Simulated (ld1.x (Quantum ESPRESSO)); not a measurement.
# mendelevium (Md): variants of one TM potential

Base potential:

Md, norm-conserving Troullier–Martins (Kleinman–Bylander form), made with ld1.x (Quantum ESPRESSO) 7.5 (PBE, scalar-relativistic). Core [Rn], reference 5f13 6d0 7s2 7p0. Waves: 7s (bound): rc 3.25 bohr; 7p (bound, empty): rc 4.20 bohr; 6d (bound, empty): rc 2.90 bohr; 5f (bound): rc 1.25 bohr. Local part: all-electron potential smoothed inside 4.10 bohr (lloc = -1). Core correction: Bessel-smoothed model core inside 0.70 bohr.

All-electron outer shells of the reference configuration (PBE, scalar-relativistic, ld1.x):

| shell | level (eV) | outermost node (bohr) | outermost maximum (bohr) |
| --- | --- | --- | --- |
| 6s | -62.01 | 0.65 | 1.12 |
| 6p | -25.26 | 0.75 | 1.38 |
| 5f | -5.39 | 0.36 | 0.81 |
| 7s | -4.09 | 1.47 | 3.15 |
| 7p | -0.81 | 1.97 | 5.07 |
| 6d | -0.37 | 0.89 | 2.48 |

Cutoffs, loose and tight: the cutoffs (Ry, on a coarse ladder) from which the occupation-weighted sum of valence levels, in a spherical-Bessel basis at the reference potential, stays within 10 and 1 mRy of its value at 400 Ry. They do not see the model core or the augmentation charge, which bear on the density cutoff. Test errors are all-electron minus pseudo excitation energies from the reference, over the configurations 5f13 6d0 7s1 7p0; 5f13 6d0 7s0 7p0; 5f12 6d0 7s0 7p0; 5f13 6d1 7s0 7p0; 5f13 6d1 7s1 7p0; 5f14 6d0 7s0 7p0; 5f13 6d0 7s1.5 7p0. A dash means not determined; rows that change the core or the reference have their own tests. The largest error is taken over the tests solved by every variant that gives reliable tests at all: 5f13 6d0 7s1 7p0; 5f13 6d1 7s1 7p0; 5f14 6d0 7s0 7p0.

A true bound ghost makes a file unfit for plane-wave use even where its test errors are small: the radial tests pick states by their node count and pass the ghost by.

| change | outcome | cutoff, loose | cutoff, tight | bound ghosts | largest test error (meV) |
| --- | --- | --- | --- | --- | --- |
| base | generated | 180 Ry | 260 Ry | none | -1080 |
| local potential all-electron potential smoothed inside 2.50 bohr (lloc = -1) | generated | 180 Ry | 260 Ry | s | -548 |
| local potential all-electron potential smoothed inside 2.80 bohr (lloc = -1) | generated | 180 Ry | 260 Ry | s | -592 |
| local potential all-electron potential smoothed inside 4.76 bohr (lloc = -1) | generated | 180 Ry | 260 Ry | none | -1182 |

What comes out with this change to the base: local potential all-electron potential smoothed inside 4.02 bohr (lloc = -1)?

outcome: generated; cutoff, loose: 180 Ry; cutoff, tight: 260 Ry; bound ghosts: none; largest test error (meV): -791.

What comes out with this change to the base: local potential all-electron potential smoothed inside 1.60 bohr (lloc = -1)?

outcome: generated; cutoff, loose: 180 Ry; cutoff, tight: 260 Ry; bound ghosts: s, p; largest test error (meV): -462.

What comes out with this change to the base: local potential all-electron potential smoothed inside 3.44 bohr (lloc = -1)?

outcome: generated; cutoff, loose: 180 Ry; cutoff, tight: 260 Ry; bound ghosts: none; largest test error (meV): -710.

Reading the sweep of the rcloc (base included, trends over the rows without a ghost): The loose cutoff stays near 180 Ry. Bound ghosts are found at 1.6, 2.5, 2.8 bohr.

Run times: 7 timed runs behind this needed 2.5 to 3.6 s of wall time each (median 2.5 s), on one thread (processor not recorded).
